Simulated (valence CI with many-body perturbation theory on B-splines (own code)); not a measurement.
## E1 transitions of Bh101+

Method: relativistic CI+MBPT: four valence electrons over a frozen Dirac-Fock core [He], radial functions for each j: 11 s, 11 p, 10 d, 8 f, 5 g, 2 h, with the one-electron correlation potential Σ1, the two-electron term Σ2, the three-electron term Σ3, Breit, model QED; selected CI, second order for the rest, scaled by the run's own slope (own B-spline code, finite nucleus).

No measured spectrum was set against this ion. As an estimate, large intervals hold to a few tenths of a per cent, small ones and those within an open d or f shell to about a per cent. Among the levels kept, up to 1400 cm⁻¹ of a level comes from second order outside the variational space, and about a tenth of that is noise between levels of different J, which matters for small intervals.

Lines 1 to 50 of 600 in falling wavelength, among levels below 2852.6 Ry, chosen from the strongest by gf and those to the six lowest levels. Wavelengths and rates use the calculated energies. Electric multipoles are in the length gauge, E1 and E2 with the static RPA response of the core. Weak lines are less certain than strong ones. Lines between different terms over intervals too small for the method are left out, as are lines whose strength nearly cancels. The highest levels of a list are the least certain.

Levels are named by their leading jj configuration (3d3/2^4 stands for four electrons in 3d with j = 3/2), which in mixed levels can hold well under half, so a name can repeat and another be missing. Letters in brackets count levels of one name in rising energy.

```csv
λ vac (Å),Upper,Lower,A (s⁻¹),S (a.u.) with core polarisation,S without
327.4,(2s^2 2p1/2 4d3/2) J=2,(2s^2 2p1/2 4p3/2) J=2,1.25e+08,1.09e-02,1.09e-02
304.3,(2s 2p1/2^2 4d3/2) J=2,(2s 2p1/2^2 4p3/2) J=2,1.63e+08,1.14e-02,1.14e-02
295.8,(2s 2p1/2^2 4p1/2) J=1,(2s 2p1/2^2 4s) J=0,3.10e+08,1.19e-02,1.19e-02
218.0,(2s^2 2p1/2 4p1/2) J=1,(2s^2 2p1/2 4s) J=1,1.55e+09,2.37e-02,2.37e-02
207.2,(2s^2 2p1/2 4p1/2) J=1,(2s^2 2p1/2 4s) J=0,9.02e+08,1.19e-02,1.19e-02
197.4,(2s 2p1/2^2 4p1/2) J=0,(2s 2p1/2^2 4s) J=1,3.18e+09,1.21e-02,1.21e-02
192.8,(2s 2p1/2^2 4p1/2) J=1,(2s 2p1/2^2 4s) J=1,2.29e+09,2.43e-02,2.43e-02
140.6,(2s^2 2p1/2 4p1/2) J=0,(2s^2 2p1/2 4s) J=1,8.94e+09,1.23e-02,1.23e-02
121.4,(2s 2p1/2 2p3/2 3p1/2) J=3,(2s 2p1/2 2p3/2 3s) J=2 [b],1.68e+09,1.04e-02,1.04e-02
108.7,(2s 2p1/2 2p3/2 3p1/2) J=2 [a],(2s 2p1/2 2p3/2 3s) J=1 [a],1.69e+09,5.34e-03,5.34e-03
105.2,(2s 2p1/2^2 4f7/2) J=3,(2s 2p1/2^2 4d5/2) J=2,1.68e+10,6.75e-02,6.75e-02
104.7,(2s 2p1/2 2p3/2 3p1/2) J=1 [b],(2s 2p1/2 2p3/2 3s) J=1 [c],2.46e+09,4.18e-03,4.18e-03
102.1,(2s 2p1/2 2p3/2 3p1/2) J=2 [c],(2s 2p1/2 2p3/2 3s) J=2 [c],2.31e+09,6.05e-03,6.05e-03
99.73,(2s 2p1/2^2 4f7/2) J=4,(2s 2p1/2^2 4d5/2) J=3,2.07e+10,9.11e-02,9.11e-02
99.41,(2s^2 2p1/2 4f7/2) J=4,(2s^2 2p1/2 4d5/2) J=3,2.08e+10,9.10e-02,9.10e-02
99.11,(2s^2 2p1/2 4f7/2) J=3,(2s^2 2p1/2 4d5/2) J=3,1.00e+09,3.37e-03,3.37e-03
98.70,(2s^2 2p1/2 4f7/2) J=3,(2s^2 2p1/2 4d5/2) J=2,2.03e+10,6.73e-02,6.73e-02
98.56,(2p1/2^2 2p3/2 3p1/2) J=2,(2p1/2^2 2p3/2 3s) J=1,3.32e+09,7.84e-03,7.84e-03
97.71,(2s 2p1/2^2 4f7/2) J=3,(2s 2p1/2^2 4d5/2) J=3,1.04e+09,3.35e-03,3.35e-03
89.74,(2s 2p1/2 2p3/2 3d3/2) J=4,(2s 2p1/2 2p3/2 3p3/2) J=4,1.29e+09,4.13e-03,4.13e-03
87.28,(2p1/2^2 2p3/2 3p1/2) J=2,(2p1/2^2 2p3/2 3s) J=2,4.98e+09,8.17e-03,8.17e-03
87.08,(2s 2p1/2 2p3/2 3p1/2) J=2 [c],(2s 2p1/2 2p3/2 3s) J=1 [b],3.94e+09,6.42e-03,6.42e-03
85.66,(2p1/2^2 2p3/2 3p1/2) J=1,(2p1/2^2 2p3/2 3s) J=2,8.60e+09,8.01e-03,8.01e-03
85.40,(2s^2 2p1/2 3p1/2) J=1,(2s^2 2p1/2 3s) J=1,6.65e+09,6.13e-03,6.13e-03
84.15,(2s^2 2p1/2 3p1/2) J=1,(2s^2 2p1/2 3s) J=0,3.52e+09,3.10e-03,3.10e-03
81.87,(2s^2 2p3/2 3d3/2) J=3,(2s^2 2p3/2 3p3/2) J=3,1.65e+09,3.12e-03,3.12e-03
80.01,(2s 2p1/2 2p3/2 3p1/2) J=3,(2s 2p1/2 2p3/2 3s) J=3,5.69e+09,1.01e-02,1.01e-02
78.25,(2s 2p1/2 2p3/2 3p1/2) J=1 [a],(2s 2p1/2 2p3/2 3s) J=2 [a],1.07e+10,7.60e-03,7.60e-03
74.23,(2s 2p1/2^2 3p1/2) J=1,(2s 2p1/2^2 3s) J=1,1.10e+10,6.67e-03,6.67e-03
74.11,(2s 2p1/2 2p3/2 3p1/2) J=2 [a],(2s 2p1/2 2p3/2 3s) J=2 [a],6.89e+09,6.92e-03,6.92e-03
72.47,(2s^2 2p3/2 3p1/2) J=2,(2s^2 2p3/2 3s) J=1,8.48e+09,7.97e-03,7.97e-03
71.22,(2s 2p1/2^2 3p1/2) J=0,(2s 2p1/2^2 3s) J=1,1.82e+10,3.24e-03,3.24e-03
66.29,(2s^2 2p3/2 3p1/2) J=2,(2s^2 2p3/2 3s) J=2,1.09e+10,7.87e-03,7.87e-03
65.66,(2s^2 2p3/2 3p1/2) J=1,(2s^2 2p3/2 3s) J=2,1.86e+10,7.78e-03,7.79e-03
61.03,(2s 2p1/2 2p3/2 3p1/2) J=2 [b],(2s 2p1/2 2p3/2 3s) J=2 [b],4.70e+09,2.64e-03,2.64e-03
53.37,(2s 2p1/2 2p3/2 3p1/2) J=1 [c],(2s 2p1/2 2p3/2 3s) J=2 [c],2.30e+10,5.17e-03,5.17e-03
51.99,(2s 2p1/2 2p3/2 3p1/2) J=2 [b],(2s 2p1/2 2p3/2 3s) J=1 [a],6.26e+09,2.17e-03,2.17e-03
49.91,(2s^2 2p1/2 4f5/2) J=2,(2s^2 2p1/2 4d3/2) J=1,1.36e+11,4.19e-02,4.19e-02
49.27,(2s 2p1/2^2 4f5/2) J=3,(2s 2p1/2^2 4d3/2) J=2,1.58e+11,6.54e-02,6.54e-02
49.04,(2s^2 2p1/2 3p1/2) J=0,(2s^2 2p1/2 3s) J=1,6.07e+10,3.53e-03,3.53e-03
48.96,(2s 2p1/2 2p3/2 3p1/2) J=1 [c],(2s 2p1/2 2p3/2 3s) J=1 [b],1.51e+10,2.62e-03,2.62e-03
48.85,(2s 2p1/2^2 4f5/2) J=2,(2s 2p1/2^2 4d3/2) J=2,1.67e+10,4.82e-03,4.82e-03
48.65,(2s 2p1/2^2 4f5/2) J=2,(2s 2p1/2^2 4d3/2) J=1,1.48e+11,4.21e-02,4.21e-02
48.44,(2s 2p1/2 2p3/2 3p1/2) J=2 [b],(2s 2p1/2 2p3/2 3s) J=3,3.58e+10,1.00e-02,1.00e-02
47.96,(2s^2 2p1/2 4f5/2) J=3,(2s^2 2p1/2 4d3/2) J=2,1.72e+11,6.54e-02,6.54e-02
47.70,(2s^2 2p1/2 4f5/2) J=2,(2s^2 2p1/2 4d3/2) J=2,1.73e+10,4.64e-03,4.64e-03
45.02,(2s 2p1/2^2 4d5/2) J=3,(2s 2p1/2^2 4p3/2) J=2,3.50e+11,1.10e-01,1.10e-01
44.42,(2s^2 2p1/2 4d5/2) J=2,(2s^2 2p1/2 4p3/2) J=2,3.55e+10,7.67e-03,7.67e-03
44.34,(2s^2 2p1/2 4d5/2) J=3,(2s^2 2p1/2 4p3/2) J=2,3.62e+11,1.09e-01,1.09e-01
44.31,(2s 2p1/2^2 4d5/2) J=2,(2s 2p1/2^2 4p3/2) J=1,3.31e+11,7.10e-02,7.10e-02
```

Run time: the run behind this took 98 s (wall time) on one thread of Arm Neoverse V1. The host was shared, so the time is rough.
